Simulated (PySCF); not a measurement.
Species: Mo(CO)6, C6MoO6 (singlet state).
Bonds: Mo1–C2, Mo1–C4, Mo1–C6, Mo1–C8, Mo1–C10, Mo1–C12, C2–O3, C4–O5, C6–O7, C8–O9, C10–O11, C12–O13.

Computed with PBE0-D3(BJ)/def2-SVP geometry optimisation, gas phase, def2 core potentials past Kr (PySCF).

Question: What internal coordinates does the optimisation give?

Answer: 
```
                   bond  length (bohr)
Mo1–C2 and 5 like bonds          3.879
 C2–O3 and 5 like bonds          2.157
```

Bonds in one row agree within 0.02 bohr and their mean is given. A selection of angles:
```
    angle  degrees
C2–Mo1–C4    179.9
C2–Mo1–C6     90.1
Mo1–C2–O3    179.9
```

Mo1 (molybdenum bonded to 6 C) is octahedral (the three widest angles are 179.9°, 179.9° and 179.9°, the others run from 89.9° to 90.1°). All 6 C–Mo bonds measure 2.053 Å. All 6 C–O bonds measure 1.141 Å.

Point group: Oh (every atom within 0.08 Å of its image). No PBE0-D3(BJ)/def2-SVP frequencies stand behind this structure, so it isn't proved a minimum.

On an Intel Xeon Platinum 8488C with 2 threads, shared host with 96 logical CPUs at a one-minute load of 68, this took 3.2 min wall, 7.6 min CPU and 1.0 GiB of memory at its peak. These figures are those of the optimisation.
